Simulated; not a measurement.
Results of a calculation; reference values are marked as such.
Md, 101 electrons, occupied as [Rn] 5f13 7s2.

Level of theory: scalar-relativistic Kohn-Sham, LDA (Slater exchange, VWN5 correlation), spin-polarised, spherical densities, finite nucleus; open shells are filled with parallel spins first (spin-orbit coupling, left out, can overturn this in heavy ions); Fermi nuclear charge, rms radius 5.89 fm (estimated from 0.836 A^(1/3) + 0.57 fm) (a radial shooting solver on a logarithmic mesh with Libxc functionals).

Energy parts (eV):
part                       energy
total                  -968493.15
kinetic                1189479.09
electron-nucleus      -2499185.05
Hartree                 356019.93
exchange-correlation    -14807.12

Orbitals (lengths in bohr, moments of r in powers of bohr; <r^-3> diverges for s and p1/2):
| orbital | occ. | eigenvalue (eV) | <r^-3> |
|---|---|---|---|
| 1s down | 1 | -146104.8 | - |
| 1s up | 1 | -146104.8 | - |
| 2s up | 1 | -28350.25 | - |
| 2s down | 1 | -28350.24 | - |
| 2p up | 3 | -22692.42 | 71400 |
| 2p down | 3 | -22692.41 | 71400 |
| 3s up | 1 | -7362.879 | - |
| 3s down | 1 | -7362.735 | - |
| 3p up | 3 | -5825.029 | 17970 |
| 3p down | 3 | -5824.877 | 17970 |
| 3d up | 5 | -4676.478 | 1816 |
| 3d down | 5 | -4676.353 | 1817 |
| 4s up | 1 | -1970.696 | - |
| 4s down | 1 | -1970.590 | - |
| 4p up | 3 | -1470.270 | 4964 |
| 4p down | 3 | -1470.171 | 4964 |
| 4d up | 5 | -1032.947 | 465.4 |
| 4d down | 5 | -1032.838 | 465.4 |
| 4f up | 7 | -593.1726 | 107.7 |
| 4f down | 7 | -593.0220 | 107.7 |
| 5s up | 1 | -454.1052 | - |
| 5s down | 1 | -453.6731 | - |
| 5p up | 3 | -292.4921 | 1301 |
| 5p down | 3 | -291.9660 | 1302 |
| 5d up | 5 | -141.8667 | 102.5 |
| 5d down | 5 | -141.2805 | 102.6 |
| 6s up | 1 | -62.2460 | - |
| 6s down | 1 | -61.7608 | - |
| 6p up | 3 | -25.7031 | 186.1 |
| 6p down | 3 | -25.3714 | 184.5 |
| 5f up | 7 | -5.8596 | 12.26 |
| 5f down | 6 | -5.3223 | 12.19 |
| 7s up | 1 | -4.3060 | - |
| 7s down | 1 | -4.2668 | - |

The highest occupied level is 7s down at -4.267 eV. Spin moment in Bohr magnetons: 1. The density falls to 0.001 e/bohr^3 at r = 4.96 bohr. The electron density at the nucleus is 1.489e+07 e/bohr^3 (large components only). For comparison, the ionisation energy in NIST's Atomic Spectra Database is 6.6 eV (semi-empirical). In exact Kohn-Sham theory the highest level is minus the ionisation energy, but local and semilocal functionals leave it too shallow, through self-interaction and a potential that decays too fast; potentials with the right tail come closer.

The run behind this took 0.4 s of wall time on one thread (processor not recorded).
